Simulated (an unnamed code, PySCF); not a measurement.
C4H10BN, SMILES C(=N\B(C)C)/C. Atoms are numbered in the order given.

```xyz
16

C      2.6522    -0.4404    -0.2119
C      1.5116    -0.0476     0.6893
N      0.3158     0.0379     0.3368
B     -0.9948     0.1292    -0.0622
C     -1.9429    -1.1441     0.0428
C     -1.5547     1.5082    -0.6246
H      3.1602    -1.3359     0.1853
H      2.2959    -0.6455    -1.2309
H      3.4070     0.3641    -0.2432
H      1.7927     0.1755     1.7397
H     -2.8123    -0.9155     0.6845
H     -1.4461    -2.0406     0.4437
H     -2.3548    -1.3928    -0.9514
H     -2.4108     1.8454    -0.0137
H     -1.9464     1.3686    -1.6478
H     -0.8095     2.3177    -0.6489
```
Charge 0, spin multiplicity 1.

Geometry: B3LYP-D3(BJ)/def2-SVP. The structure was generated by enumeration; whether it is a known compound was not checked. One conformer was computed; it need not be the lowest.

Two levels are set side by side: PBE-D3(BJ)/def2-SVP (unnamed code) and B3LYP-D3(BJ)/def2-SVP (unnamed code). Each level has its own optimised geometry; the coordinates shown are those of the second. Frequencies come from the Hessian of PySCF at each geometry. Differences are taken from unrounded values.

```json
[
 {"quantity": "mean bond length (Å)", "B3LYP-D3(BJ)": "1.223"},
 {"quantity": "bond C1–C2 (Å)", "B3LYP-D3(BJ)": "1.506"},
 {"quantity": "bond C2–N3 (Å)", "B3LYP-D3(BJ)": "1.250"},
 {"quantity": "bond N3–B4 (Å)", "B3LYP-D3(BJ)": "1.373"},
 {"quantity": "bond B4–C5 (Å)", "B3LYP-D3(BJ)": "1.591"},
 {"quantity": "bond B4–C6 (Å)", "B3LYP-D3(BJ)": "1.591"},
 {"quantity": "bond C1–H7 (Å)", "B3LYP-D3(BJ)": "1.104"},
 {"quantity": "bond C1–H8 (Å)", "B3LYP-D3(BJ)": "1.099"},
 {"quantity": "bond C1–H9 (Å)", "B3LYP-D3(BJ)": "1.104"},
 {"quantity": "bond C2–H10 (Å)", "B3LYP-D3(BJ)": "1.110"},
 {"quantity": "bond C5–H11 (Å)", "B3LYP-D3(BJ)": "1.105"},
 {"quantity": "bond C5–H12 (Å)", "B3LYP-D3(BJ)": "1.101"},
 {"quantity": "bond C5–H13 (Å)", "B3LYP-D3(BJ)": "1.104"},
 {"quantity": "bond C6–H14 (Å)", "B3LYP-D3(BJ)": "1.104"},
 {"quantity": "bond C6–H15 (Å)", "B3LYP-D3(BJ)": "1.104"},
 {"quantity": "bond C6–H16 (Å)", "B3LYP-D3(BJ)": "1.101"},
 {"quantity": "highest harmonic wavenumber (cm⁻¹)", "B3LYP-D3(BJ)": "3146"},
 {"quantity": "mean harmonic wavenumber (cm⁻¹)", "B3LYP-D3(BJ)": "1418"},
 {"quantity": "zero-point energy (kcal/mol)", "B3LYP-D3(BJ)": "85.15"}
]
```

Task: What does PBE-D3(BJ) give, and how far is it from B3LYP-D3(BJ)? (Estimate from the structure and the level; the computed values follow.)

Result: 
| quantity | PBE-D3(BJ) | PBE-D3(BJ) minus B3LYP-D3(BJ) |
|---|---|---|
| mean bond length (Å) | 1.229 | 0.006 |
| bond C1–C2 (Å) | 1.506 | 0.000 |
| bond C2–N3 (Å) | 1.259 | 0.009 |
| bond N3–B4 (Å) | 1.376 | 0.003 |
| bond B4–C5 (Å) | 1.595 | 0.004 |
| bond B4–C6 (Å) | 1.595 | 0.004 |
| bond C1–H7 (Å) | 1.111 | 0.007 |
| bond C1–H8 (Å) | 1.106 | 0.007 |
| bond C1–H9 (Å) | 1.111 | 0.007 |
| bond C2–H10 (Å) | 1.118 | 0.008 |
| bond C5–H11 (Å) | 1.112 | 0.007 |
| bond C5–H12 (Å) | 1.107 | 0.007 |
| bond C5–H13 (Å) | 1.111 | 0.007 |
| bond C6–H14 (Å) | 1.112 | 0.007 |
| bond C6–H15 (Å) | 1.111 | 0.007 |
| bond C6–H16 (Å) | 1.107 | 0.007 |
| highest harmonic wavenumber (cm⁻¹) | 3094 | -52 |
| mean harmonic wavenumber (cm⁻¹) | 1383 | -35 |
| zero-point energy (kcal/mol) | 83.05 | -2.10 |

Exact exchange shortens and stiffens bonds; PBE has none. Differences between two approximate levels are no errors against the true value.
